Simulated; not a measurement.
Cu(AsH3)(SMe) (CH6AsCuS) was relaxed with PBE0-D4 (def2-SVP) in these states: charge +1 doublet, neutral singlet. The geometries follow in no particular order.

A:

Cartesian coordinates in Å:
```
Cu 0.515 -0.131 0.566
As 2.466 -0.374 -0.614
H 2.596 -1.448 -1.671
H 3.744 -0.690 0.128
H 3.011 0.765 -1.445
S -1.257 0.081 1.761
C -2.548 0.397 0.506
H -2.364 1.322 -0.061
H -3.507 0.514 1.034
H -2.658 -0.436 -0.204
```

B:

Cartesian coordinates in Å:
```
Cu -0.7425 0.1793 0.0185
As -1.4240 0.4565 -2.2107
H -0.7055 1.4904 -3.0319
H -2.8510 0.8576 -2.4581
H -1.3147 -0.7335 -3.1225
S -0.1995 -0.0567 2.1361
C 1.5430 -0.4832 2.1686
H 1.7043 -1.4171 1.6062
H 1.8619 -0.6078 3.2110
H 2.1280 0.3144 1.6828
```

Problem. Judge from the bond lengths which geometry belongs to which state (an estimate).

Solution. A is the neutral singlet (Cu1–As2 2.293 Å, Cu1–S6 2.148 Å, S6–C7 1.828 Å); B is the charge +1 doublet (Cu1–As2 2.347 Å, Cu1–S6 2.199 Å, S6–C7 1.794 Å).

Run times: two timed runs behind this (PBE0-D4/def2-SVP relaxation; inputs of 10 atoms) took 15 s of wall time each, on 4 threads of Arm Neoverse V1. The hosts were shared with other jobs. The program was a development build.
